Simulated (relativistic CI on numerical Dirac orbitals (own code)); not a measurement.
# Radial parameters of Pa71+

Method of calculation: Dirac-Coulomb-Breit CI, separate exchange-only KLI orbitals for each configuration, QED by a radiative potential, unscaled Slater integrals (own radial code, finite nucleus).

Slater integrals F^k, G^k are unscaled and averaged over j, outside the closed core [Ne]; ζ comes from projecting the Hamiltonian with its Breit term on Σ l·s of the shell.

- 3s2 3p6 3d2: F^2(3d,3d) = 793630, F^4(3d,3d) = 513360, ζ(3d) = 642550 cm⁻¹; <r>(3d) = 0.1291, <r^2>(3d) = 0.01926 (bohr units).
- 3s2 3p5 3d3: ζ(3p) = 5.053e+06, F^2(3d,3d) = 792900, F^4(3d,3d) = 512880, F^2(3p,3d) = 683150, G^1(3p,3d) = 717960, G^3(3p,3d) = 481090, ζ(3d) = 638850 cm⁻¹; <r>(3p) = 0.1431, <r^2>(3p) = 0.02388, <r>(3d) = 0.1292, <r^2>(3d) = 0.01929 (bohr units).
- 3s 3p6 3d3: F^2(3d,3d) = 792690, F^4(3d,3d) = 512730, G^2(3s,3d) = 575250, ζ(3d) = 641190 cm⁻¹; <r>(3s) = 0.1424, <r^2>(3s) = 0.0233, <r>(3d) = 0.1292, <r^2>(3d) = 0.0193 (bohr units).

Task: Give the Racah parameters of the d shell in 3s2 3p6 3d2.

Result: B = F²/49 − 5F⁴/441 = 10376 cm⁻¹ and C = 35F⁴/441 = 40743 cm⁻¹.

Averages of the first 10 configurations, taken without configuration mixing, which lowers the lowest level and can move excited configurations by several eV; other configurations of the list can lie among them:

```
 Configuration  Parity  States  Average energy above the lowest level (eV)
   3s2 3p6 3d2    even      45                                       247.2
   3s2 3p5 3d3     odd     720                                      1055.4
    3s 3p6 3d3    even     240                                      1995.8
 3s2 3p6 3d 4s    even      20                                      3499.1
 3s2 3p6 3d 4p     odd      60                                      3862.3
 3s2 3p6 3d 4d    even     100                                      4189.7
3s2 3p5 3d2 4s     odd     540                                      4294.1
 3s2 3p6 3d 4f     odd     140                                      4380.8
3s2 3p5 3d2 4p    even    1620                                      4657.8
3s2 3p5 3d2 4d     odd    2700                                      4984.2
```

Cost: the calculation behind this took 0.89 s of wall time on one thread of Intel Xeon 6975P-C (Granite Rapids). The host was shared with other jobs, which can slow a run.
